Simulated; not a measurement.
Ideal-gas functions of CH3FOSSi (`O[Si@H]1S[C@H]1F`) at 800 K and 1 bar, from a frequency run at PBE0-D4/def2-TZVP.

Molar mass 110.18 g/mol, point group C1 (symmetry number 1), electronic degeneracy 1, moments of inertia 122.302, 170.593, 244.214 u Å². Harmonic wavenumbers (cm⁻¹, unscaled): 128, 211, 327, 343, 394, 523, 589, 659, 737, 783, 898, 957, 1000, 1104, 1312, 2300, 3161, 3896.

Use S(trans) = R[1.5 ln M + 2.5 ln T − 1.1517]; rotational temperatures θ = 24.2544 K / I; S(rot) = R[ln(√π/σ · √(T³/θAθBθC)) + 1.5]; for each mode x = 1.438777 ν̃/T, S = R[x/(eˣ − 1) − ln(1 − e⁻ˣ)] and H = RT x/(eˣ − 1); 1 cm⁻¹ = 0.0119627 kJ/mol; R = 8.31446 J/(mol·K).

Task: By hand: the entropy, in J/(mol·K).

Result: Translation 188.0. Rotation: θ = 0.1983, 0.1422, 0.0993 K, giving 125.0. Vibration, mode by mode: 20.54, 16.42, 12.85, 12.46, 11.35, 9.12, 8.21, 7.37, 6.55, 6.12, 5.18, 4.76, 4.47, 3.86, 2.87, 0.69, 0.19, 0.06, in all 133.1. Electronic 0.0. Sum 446.1 J/(mol·K).

Task: By hand: H − E and G − E in kJ/mol, counted from the electronic energy.

Result: Zero-point energy ½ × 19322 × 0.0119627 = 115.6; thermal vibration 55.0; translation, rotation and pV give 4 RT = 26.6. H − E = 197.2 kJ/mol, and G − E = 197.2 − 800 × 446.1/1000 = -159.7 kJ/mol.

Vibration gives 30 % of the entropy, 20.5 J/(mol·K) of it from the mode under 150 cm⁻¹: soft modes count most, and the harmonic formula is weakest for them. The sum counts one conformer and one mirror image; others add a mixing term.

Wall-clock times of runs on this molecule (8 atoms): PBE0-D4/def2-TZVP relaxation, 47 s; PBE0-D4/def2-TZVP vibrational analysis, 3.1 min. They ran on 2 threads of Arm Neoverse V1. The hosts were shared, and the program was a development build.
